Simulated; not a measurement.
Task: Th II, 89 electrons, occupied as [Rn] 7s2 7d1 (not the ground configuration). Method: Dirac Kohn-Sham, BP86, spin-unpolarised, spherical densities, finite nucleus; open shells fill j = l - 1/2 first; Fermi nuclear charge, rms radius 5.7848 fm; computed with a radial shooting solver on a logarithmic mesh with Libxc functionals.

Spin-orbit splittings of the eigenvalues, e(l+1/2) - e(l-1/2), with zeta = 2 splitting/(2l+1) and mean radii in bohr:

| shell | occ. | splitting (eV) | zeta (eV) | <r> j=l-1/2 | <r> j=l+1/2 |
|---|---|---|---|---|---|
| 2p | 6 | 3434 | 2289 | 0.04745 | 0.05741 |
| 3p | 6 | 786.4 | 524.2 | 0.1430 | 0.1610 |
| 3d | 10 | 161.4 | 64.55 | 0.1390 | 0.1443 |
| 4p | 6 | 202.6 | 135.1 | 0.3303 | 0.3663 |
| 4d | 10 | 37.49 | 15.00 | 0.3643 | 0.3752 |
| 4f | 14 | 9.557 | 2.731 | 0.3676 | 0.3731 |
| 5p | 6 | 46.46 | 30.97 | 0.7286 | 0.8076 |
| 5d | 10 | 6.840 | 2.736 | 0.9133 | 0.9416 |
| 6p | 6 | 8.135 | 5.424 | 1.698 | 1.904 |
| 7d | 1 | ? | ? | 6.994 | 7.154 |

Estimate the 7d splitting.

Result: 0.1070 eV (zeta = 0.04281 eV).

The calculation behind this took 0.26 s (wall time) on one thread (processor not recorded).
